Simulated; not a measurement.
Isoelectronic series with 37 electrons, all held in the configuration [Kr] 5s1, which need not be the ground one along the series. Method: Dirac Kohn-Sham, LDA (Slater exchange, Perdew-Wang correlation), spin-unpolarised, spherical densities, point nucleus; computed with a radial shooting solver on a logarithmic mesh with Libxc functionals. Total energies (hartree) and mean radii <r> (bohr):

| ion | E (hartree) | 5s1/2 | 4p3/2 | 4p1/2 |
|---|---|---|---|---|
| Rb | -2977.90177 | 5.119 | 1.742 | 1.701 |
| Rh8+ | -4762.15062 | 1.872 | 0.9931 | 0.9715 |
| I16+ | -7013.33877 | 1.267 | 0.7191 | 0.6997 |
| Pm24+ | -9752.9948 | 0.9672 | 0.5671 | 0.5476 |
| Tm32+ | -13011.1949 | 0.7820 | 0.4686 | 0.4483 |
| Ir40+ | -16828.5346 | 0.6542 | 0.3991 | 0.3775 |
| At48+ | -21260.3637 | 0.5596 | 0.3472 | 0.3238 |
| Np56+ | -26384.2986 | 0.4861 | 0.3068 | 0.2812 |
| Md64+ | -32314.2552 | 0.4266 | 0.2744 | 0.2462 |
| Mt72+ | -39229.4927 | 0.3767 | 0.2477 | 0.2164 |
| Ts80+ | -47444.8530 | 0.3334 | 0.2255 | 0.1901 |

Run times: 11 timed runs behind this took 0.09 to 0.11 s of wall time each (median 0.1 s), on one thread (processor not recorded).
